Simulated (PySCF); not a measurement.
SiAt from Hartree–Fock to correlated methods

State: ²Π (doublet), unpaired electrons π ↑. Set-up: Si def2-TZVPP, At def2-TZVPP with ECP60; scalar-relativistic core potentials (PySCF 2.14). De refers to Si + At in their high-spin ground configurations, without counterpoise correction. The functionals are run spin-unrestricted. A positive dipole means Si(−)At(+).

```tsv
Level	Re (Å)	ωe (cm⁻¹)	De (eV)	μ (D)
UHF	2.572	321	1.69	-1.13
UHF-MP2	2.524	343	2.98	n/a
UHF-SCS-MP2	2.536	336	2.84	n/a
UHF-CCSD	2.540	335	2.67	n/a
UHF-CCSD(T)	2.542	333	2.85	n/a
PBE	2.556	323	3.24	-0.13
PW91	2.556	322	3.26	-0.17
TPSS	2.555	323	3.16	-0.14
r²SCAN	2.543	330	3.07	-0.15
PBE0	2.535	335	3.06	-0.31
r²SCAN0	2.530	338	2.95	-0.35
B97-3	2.544	329	2.99	-0.28
LC-ωPBE	2.507	349	2.73	-0.37
```

(1) Which functional lies closest to UHF-CCSD(T) in De, which farthest, and by how much do they differ from it?

(2) What does a quarter of exact exchange do here, going from PBE to PBE0?

(3) What does the step from GGA to meta-GGA do here, going from PBE to r²SCAN?

Correlated steps freeze 9 core orbitals. These are scalar-relativistic numbers at best; spin–orbit coupling would shift them, the dissociation energy most. The state is the lowest determinant that a PBE0 search found; another state may lie lower at other levels.

The whole job (state search and all levels along the bond) took about 23 min on 1 thread of Arm Neoverse V1 (shared host), peak memory 2.7 GiB.

Answers

(1) Closest is r²SCAN0 (-1.2 pm in Re, +1.5 % in ωe, +0.10 eV in De against UHF-CCSD(T) in the same basis), farthest PW91 (+1.4 pm in Re, -3.3 % in ωe, +0.41 eV in De). CCSD(T) converges more slowly with the basis than the functionals do and binds too weakly in this one, so the order can change at the basis-set limit.

(2) PBE0 less PBE: -2.1 pm in Re, +3.7 % in ωe, -0.18 eV in De. Exact exchange removes part of the self-interaction that spreads semilocal densities, and in most molecules shortens and stiffens the bond and lowers De.

(3) r²SCAN less PBE: -1.3 pm in Re, +2.2 % in ωe, -0.17 eV in De.
